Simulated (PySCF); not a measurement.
Identify the unknown among the candidates.

All candidates are C3H9N3SSi3.

| technique | computed result |
| --- | --- |
| 13C NMR | chemical shifts (computed TMS as zero) by class: 122.8 (2 C), 13.7 (1 C) ppm [GIAO PBE0/pcSseg-1] |
| Dipole | 5.30 D [PBE0/pcSseg-1] |
| 1H NMR | chemical shifts (computed TMS as zero) by class: 4.50 (2 H), 4.28 (2 H), 2.39 (3 H), 0.52 (2 H) ppm [GIAO PBE0/pcSseg-1] |
| Rotational structure | rotational constants A, B, C: 0.718, 0.573, 0.422 GHz [GFN2-xTB] |
| NMR, other nuclei | isotropic shieldings of nuclei other than C and H, by class: -104 (2 N), 245 (1 N), 348 (1 Si), 460 (2 Si), 650 (1 S) ppm [GIAO PBE0/pcSseg-1] |

The electronic properties come from PySCF, for the isolated species, density fitting. Levels stand in brackets. One conformer (not necessarily the lowest) at the GFN2-xTB geometry, without solvent, vibrations or thermal averaging. NMR classes are plain means over equivalent atoms (diastereotopic ones count apart unless rotation or inversion swaps them), as if these changed places fast.

Task: Which candidate is it?
A. `CS[Si](N)([SiH2]C#N)[SiH2]C#N`
B. `CS[Si@](C#N)([SiH2]N)[SiH2]C#N`
C. `CS[Si@](N)(C#N)[SiH2][SiH2]C#N`

Result: A. It is `CS[Si](N)([SiH2]C#N)[SiH2]C#N`. Numbering: `[CH3:1][S:2][Si:3]([NH2:4])([SiH2:5][C:6]#[N:7])[SiH2:8][C:9]#[N:10]`. Its formula, C3H9N3SSi3, gives 4 degrees of unsaturation: 0 rings and 4 π bonds in the structure found. 3 carbons fall into 2 classes; from least to most shielded: cyano carbon [C6/C9] (122.8 ppm, 2 C), S-methyl carbon [C1] (13.7 ppm). Hydrogen classes from least to most shielded: 2 H on 2 SiH2 silicons, Si5/Si8 (4.50 ppm), 2 H on 2 SiH2 silicons, Si5/Si8 (4.28 ppm), 3 H on an S-methyl carbon, C1 (2.39 ppm, a mean of values up to 0.6 ppm apart in this geometry), 2 H on a silicon-bound nitrogen, N4 (0.52 ppm). The other shieldings belong to: -104 ppm, cyano nitrogen [N7/N10]; 245 ppm, silicon-bound nitrogen [N4]; 348 ppm, four-coordinate silicon [Si3]; 460 ppm, SiH2 silicon [Si5/Si8]; 650 ppm, sulfur bonded to C and Si [S2]. The optimised geometry has point group C1 and is an asymmetric top.

The others, at the same levels:
- `CS[Si@](N)(C#N)[SiH2][SiH2]C#N` fails: it has 3 carbon classes against 2; its computed 13C shifts are 126.3 (1 C), 124.3 (1 C), 13.6 (1 C) ppm, 1H shifts are 4.35 (1 H), 4.35 (1 H), 3.62 (1 H), 3.49 (1 H), 2.56 (3 H), 1.18 (2 H) ppm and rotational constant A is 0.993 GHz (against 0.718 GHz).
- `CS[Si@](C#N)([SiH2]N)[SiH2]C#N` fails: it has 3 carbon classes against 2; its computed 13C shifts are 124.4 (1 C), 121.1 (1 C), 17.3 (1 C) ppm, 1H shifts are 5.72 (1 H), 5.18 (1 H), 4.64 (1 H), 4.54 (1 H), 2.32 (3 H), 0.11 (2 H) ppm and rotational constant A is 0.751 GHz (against 0.718 GHz).

Each candidate is one conformer, not necessarily the lowest. The conformers computed, where there is a choice (atom-mapped SMILES and torsion angles):
- `[CH3:1][S:2][Si:3]([NH2:4])([SiH2:5][C:6]#[N:7])[SiH2:8][C:9]#[N:10]`: C1–S2–Si3–N4 58°, S2–Si3–Si5–C6 -89°, S2–Si3–Si8–C9 -151°, H–N4–Si3–S2 41°, H–N4–Si3–S2 179°
- `[CH3:1][S:2][Si@:3]([NH2:4])([C:5]#[N:6])[SiH2:7][SiH2:8][C:9]#[N:10]`: C1–S2–Si3–N4 52°, S2–Si3–Si7–Si8 -64°, Si3–Si7–Si8–C9 -30°, H–N4–Si3–S2 -165°, H–N4–Si3–S2 56°
- `[CH3:1][S:2][Si@:3]([C:4]#[N:5])([SiH2:6][NH2:7])[SiH2:8][C:9]#[N:10]`: C1–S2–Si3–C4 56°, S2–Si3–Si6–N7 -177°, S2–Si3–Si8–C9 92°, H–N7–Si6–Si3 -58°, H–N7–Si6–Si3 164°

Timing: 3 timed runs behind this (PBE0/pcSseg-1 NMR shielding; inputs of 19 atoms) needed 61 to 92 s of wall time each, on one thread of Arm Neoverse V1 or Arm Neoverse V2. The hosts were shared, so the times are rough.
